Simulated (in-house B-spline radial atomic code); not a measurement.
# Fr2+: [Xe] 4f13 5d10 6s2 6p6 (an excited or competing configuration)

Method: Dirac-Hartree-Fock, average of configuration, Fermi nucleus of rms radius 5.6951 fm. Calculated with an all-electron radial atomic-structure program (B-spline basis).

Effective charges: Z_r = [3n² - l(l+1)]/(2<r>) from the radius, Z_e = n√(-2ε) from the energy, and Slater's rules. Values are occupation-weighted means over j. An effective charge above Z reflects the relativistic contraction of the inner shells.

```csv
shell,electrons,ε (eV),<r> (bohr),Z_r,Z_e,Slater
1s,2,-101880,0.0148,101.34,86.53,86.70
2s,2,-18832,0.06146,97.62,74.41,82.85
2p,6,-16155,0.05653,88.45,68.92,82.85
3s,2,-4758,0.1596,84.57,56.10,75.75
3p,6,-3980.4,0.162,77.14,51.31,75.75
3d,10,-3143.3,0.1485,70.71,45.60,65.85
4s,2,-1223.8,0.3488,68.80,37.94,59.25
4p,6,-960.66,0.3709,62.02,33.61,59.25
4d,10,-644.2,0.3881,54.11,27.52,47.85
4f,13,-314.7,0.3916,45.97,19.24,36.80
5s,2,-279,0.7466,50.22,22.64,30.20
5p,6,-196.15,0.8328,43.83,18.98,30.20
5d,10,-92.941,1.003,34.38,13.07,16.85
6s,2,-55.181,1.723,31.35,12.08,10.25
6p,6,-33.684,2.071,25.59,9.44,10.25
```

The least bound orbital is 6p3/2 at -31.63 eV, and it is also the most diffuse (<r> = 2.144 bohr). The part-filled 4f shell lies below the filled 6p shell in orbital energy.

Spin-orbit splittings of the orbital energies (j = l + 1/2 above j = l - 1/2 when positive): 2p 2913 eV, 3p 668.6 eV, 3d 138.1 eV, 4p 172.7 eV, 4d 32.53 eV, 4f 7.952 eV, 5p 38.17 eV, 5d 5.652 eV, 6p 6.172 eV.

For the 1s electron the small component carries 11.2 % of the norm, the zero-frequency Breit interaction raises the level by 420.8 eV, self-energy by 280.1 eV, and vacuum polarisation lowers it by 64.53 eV.

The run behind this took 1.5 s of wall time on one thread (processor not recorded).
